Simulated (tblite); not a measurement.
Parent: `[CH3:1]/[C:2](=[CH:3]\[F:4])[CH2:5][CH2:6][OH:7]` with C1–C2–C5–C6 -86°, C2–C5–C6–O7 -66°, C5–C6–O7–H 57°, C5H9FO.

Computed geometry: GFN2-xTB, gas phase. One conformer each, not checked by frequencies here.

```
coordinate of the parent    value
                   C1–C2  1.497 Å
                   C2=C3  1.325 Å
                   C3–F4  1.351 Å
                   C2–C5  1.502 Å
                   C5–C6  1.540 Å
                   C6–O7  1.402 Å
                C1–C2–C3   122.9°
                C1–C2–C5   117.3°
                C3–C2–C5   119.7°
                C2–C3–F4   122.5°
                C2–C5–C6   110.6°
                C5–C6–O7   112.6°
```

Task: How does the shared frame change in `[OH:1][CH2:2][CH2:3]/[C:4]([SiH3:5])=[CH:6]/[F:7]` with H–O1–C2–C3 -65°, O1–C2–C3–C4 -59°, C2–C3–C4–Si5 60°, C4H9FOSi? Atoms pair as C2 = C4, C3 = C6, F4 = F7, C5 = C3, C6 = C2, O7 = O1 (parent first).

Result: 
| parent | relative | value in the relative | change |
| --- | --- | --- | --- |
| C2=C3 | C4=C6 | 1.321 Å | -0.004 |
| C3–F4 | C6–F7 | 1.348 Å | -0.003 |
| C2–C5 | C4–C3 | 1.499 Å | -0.003 |
| C5–C6 | C3–C2 | 1.532 Å | -0.008 |
| C6–O7 | C2–O1 | 1.406 Å | +0.004 |
| C3–C2–C5 | C6–C4–C3 | 119.1° | -0.6 |
| C2–C3–F4 | C4–C6–F7 | 122.4° | -0.1 |
| C2–C5–C6 | C4–C3–C2 | 109.6° | -1.0 |
| C5–C6–O7 | C3–C2–O1 | 112.0° | -0.6 |

Of the parent's bonds, C5–C6 changes most (-0.008 Å). Bonds of the relative outside the shared frame: C4–Si5 1.897 Å. Point group C1 → C1.

Task: How does the shared frame change in `[CH3:1][CH2:2]/[C:3](=[CH:4]\[F:5])[CH2:6][CH2:7][OH:8]` with C1–C2–C3–C4 99°, C2–C3–C6–C7 -87°, C3–C6–C7–O8 -67°, C6–C7–O8–H 57°, C6H11FO? Atoms pair as C1 = C2, C2 = C3, C3 = C4, F4 = F5, C5 = C6, C6 = C7, O7 = O8 (parent first).

Result: 
```json
{"parent": "C1–C2", "relative": "C2–C3", "value in the relative": "1.502 Å", "change": "+0.005"}
{"parent": "C2=C3", "relative": "C3=C4", "value in the relative": "1.325 Å", "change": "0.000"}
{"parent": "C3–F4", "relative": "C4–F5", "value in the relative": "1.350 Å", "change": "-0.001"}
{"parent": "C2–C5", "relative": "C3–C6", "value in the relative": "1.501 Å", "change": "-0.001"}
{"parent": "C5–C6", "relative": "C6–C7", "value in the relative": "1.540 Å", "change": "0.000"}
{"parent": "C6–O7", "relative": "C7–O8", "value in the relative": "1.403 Å", "change": "+0.001"}
{"parent": "C1–C2–C3", "relative": "C2–C3–C4", "value in the relative": "122.5°", "change": "-0.4"}
{"parent": "C1–C2–C5", "relative": "C2–C3–C6", "value in the relative": "117.7°", "change": "+0.4"}
{"parent": "C3–C2–C5", "relative": "C4–C3–C6", "value in the relative": "119.8°", "change": "+0.1"}
{"parent": "C2–C3–F4", "relative": "C3–C4–F5", "value in the relative": "122.5°", "change": "0.0"}
{"parent": "C2–C5–C6", "relative": "C3–C6–C7", "value in the relative": "110.4°", "change": "-0.2"}
{"parent": "C5–C6–O7", "relative": "C6–C7–O8", "value in the relative": "112.7°", "change": "+0.1"}
```

Of the parent's bonds, C1–C2 changes most (+0.005 Å). Bonds of the relative outside the shared frame: C1–C2 1.530 Å. Point group C1 → C1.

Time and hardware: 3 timed runs behind this (GFN2-xTB geometry optimisation; inputs of 16 to 19 atoms) took 0.79 to 1.4 s of wall time each, on one thread of Arm Neoverse N1. The hosts were shared with other jobs.
